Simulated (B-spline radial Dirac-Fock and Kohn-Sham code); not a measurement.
Compton profile of Pu⁴²⁺

System: Pu⁴²⁺, [Kr] 4d10 4f6.

Calculated with a radial B-spline solver, using the impulse approximation on Dirac-Fock orbitals of the configuration average with a finite nucleus. pz is in atomic units of momentum; subshell profiles are per electron, for a selection of subshells; open shells are spread over both j values by their weights.

```
 pz   J total   J 2p1/2   J 3p3/2   J 4f7/2
  0     2.105    0.0124    0.0366    0.0401
0.6     2.100    0.0124    0.0365    0.0401
0.8     2.096    0.0124    0.0365    0.0401
  1     2.091    0.0124    0.0365    0.0401
1.2     2.084    0.0124    0.0365    0.0401
1.4     2.077    0.0124    0.0365    0.0401
1.6     2.068    0.0124    0.0365    0.0401
1.8     2.057    0.0124    0.0365    0.0401
  2     2.046    0.0124    0.0365    0.0401
2.5     2.011    0.0124    0.0364    0.0401
  3     1.968    0.0124    0.0363    0.0401
  4     1.855    0.0124    0.0359    0.0400
  5     1.712    0.0123    0.0350    0.0396
  7     1.372    0.0123    0.0318    0.0367
 10    0.9131    0.0122    0.0237    0.0265
 15    0.5008    0.0117   0.00990   0.00977
 20    0.3048    0.0107   0.00323   0.00285
 30    0.1283   0.00791   0.00161  0.000241
 40   0.06229   0.00509   0.00130  2.63e-05
 60   0.02058   0.00180  0.000385    < 1e-6
100  0.004938  0.000260  2.98e-05    < 1e-6
```

J(0) = 2.105. The 4d5/2 subshell gives the largest part, 15 %.

Mean momentum ⟨p⟩ by subshell (a.u.): 1s1/2 116, 2s1/2 41.2, 2p1/2 53.4, 2p3/2 42.4, 3s1/2 20.5, 3p1/2 24.3, 3p3/2 21.1, 3d3/2 25.3, 3d5/2 24.3, 4s1/2 11.6, 4p1/2 13.0, 4p3/2 11.8, 4d3/2 13.4, 4d5/2 13.0, 4f5/2 14.5, 4f7/2 14.3.
